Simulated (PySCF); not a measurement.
**Question.** What does the PBE0-D3(BJ)/def2-SVP structure of InChI=1S/C3H6F2GeSi/c4-3(5)7-2-1-6/h3H,7H2,6H3 look like in three dimensions?

**Answer.** 
```xyz
13
C3H6F2GeSi angstrom
F     -2.2778   -1.8044   -0.2293
C     -2.4386   -0.7788    0.6448
F     -3.7718   -0.5498    0.7889
Si    -1.6044    0.8067   -0.0525
C      0.2000    0.5199   -0.1355
C      1.4042    0.3040   -0.1673
Ge     3.2788   -0.0365   -0.2170
H     -2.0415   -1.1027    1.6253
H     -1.9013    1.9389    0.8696
H     -2.1640    1.0667   -1.4066
H      3.7483    0.0288   -1.6765
H      3.5312   -1.4330    0.3677
H      3.9892    1.0333    0.6238
```

Orientation and origin are arbitrary. Atoms count from 1 in this order. Si4 (SiH2 silicon) is tetrahedral (angles from 108.1° to 110.9°). The 2 C–Si bonds span 1.829 Å (Si4–C5, drawn single) to 1.922 Å (C2–Si4, drawn single), a spread of 0.093 Å. Ge7 (germanium bonded to C and 3 H) is tetrahedral (angles from 108.3° to 110.5°).

Bonds between heavy atoms (Å): F1–C2 1.357, C2–F3 1.360, C2–Si4 1.922, Si4–C5 1.829, C5≡C6 1.224, C6–Ge7 1.906.

The calculation used PBE0-D3(BJ)/def2-SVP geometry optimisation, gas phase (PySCF 2.14.0).

Point group: C1 (no symmetry element, even within 0.4 Å). Not checked by PBE0-D3(BJ)/def2-SVP frequencies. The numbers are those of one conformer (F1–C2–Si4–C5 -65°).

Time and hardware: the PBE0-D3(BJ)/def2-SVP geometry optimisation behind this (13 atoms in its input) needed 4.1 min (wall time) on one thread (processor not recorded).
